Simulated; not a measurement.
A nudged elastic band was laid between two geometries of CH3AlSe (6 atoms, charge 0, multiplicity 1).

Theory: UKS PBE0-D4/def2-SVP.

- movable images: 9
- climbing image: yes
- spring: 5.0 eV/Å²
- optimiser: quadratic models (default)
- start path: through a guess of the saddle point
- force threshold: 0.05 eV/Å
- iteration limit: 60
- end points: relaxed

Image 0:

```xyz
6
Properties=species:S:1:pos:R:3
C -0.242 -0.079 -0.774
Al 0.247 0.429 1.018
Se 0.476 -1.690 0.305
H -1.281 -0.256 -1.080
H 0.399 0.115 -1.643
H 0.402 1.481 2.175
```

Image 10:

```xyz
6
Properties=species:S:1:pos:R:3
C 0.544 0.230 -0.794
Al 0.378 0.752 0.900
Se -0.313 -1.399 -0.145
H -1.774 -1.222 -0.455
H 0.834 0.258 -1.843
H 0.331 1.380 2.336
```

(1) What changes between the two ends?

(2) Give the energies along the band, and the barrier.

(3) What is the geometry of the highest image?

(4) What are the harmonic wavenumbers there?

Answers

(1) Bonds broken: C1–H4. Bonds formed: Se3–H4.

(2) The forces met the threshold. The highest image is number 6 of 0 to 10, 318.3 kJ/mol above the first end and 109.9 kJ/mol above the last; the last end lies 208.4 kJ/mol above the first. A vibrational analysis at the climbing image gives one clearly imaginary mode, 1041i cm⁻¹: a first-order saddle point. The orbitals stay closed-shell, which can raise the energy where a bond breaks towards radicals; this wasn't checked here.

| image | path coordinate (Å) | energy (kJ/mol) | C1–H4 (Å) | Se3–H4 (Å) |
| --- | --- | --- | --- | --- |
| 0 | 0.00 | 0.0 | 1.10 | 2.66 |
| 1 | 0.23 | 12.8 | 1.09 | 2.46 |
| 2 | 0.46 | 53.2 | 1.09 | 2.25 |
| 3 | 0.70 | 117.7 | 1.13 | 2.02 |
| 4 | 0.93 | 211.2 | 1.29 | 1.80 |
| 5 | 1.16 | 295.2 | 1.55 | 1.62 |
| 6 | 1.39 | 318.3 | 1.84 | 1.50 |
| 7 | 1.64 | 301.0 | 2.09 | 1.46 |
| 8 | 1.90 | 260.8 | 2.30 | 1.45 |
| 9 | 2.15 | 221.6 | 2.52 | 1.47 |
| 10 | 2.41 | 208.4 | 2.76 | 1.50 |

(3) 
```xyz
6
Properties=species:S:1:pos:R:3
C 0.010 0.448 -0.907
Al 0.314 0.584 0.892
Se -0.103 -1.697 0.151
H -1.162 -0.934 -0.592
H 0.567 0.308 -1.842
H 0.376 1.290 2.296
```

(4) 1041i, 166, 319, 348, 413, 515, 575, 818, 883, 1997, 2235, 3220 cm⁻¹.

Run time: 2.5 min on 2 threads of Intel(R) Xeon(R) Platinum 8488C (Sapphire Rapids), with other jobs on the host, peak memory 0.28 GiB.
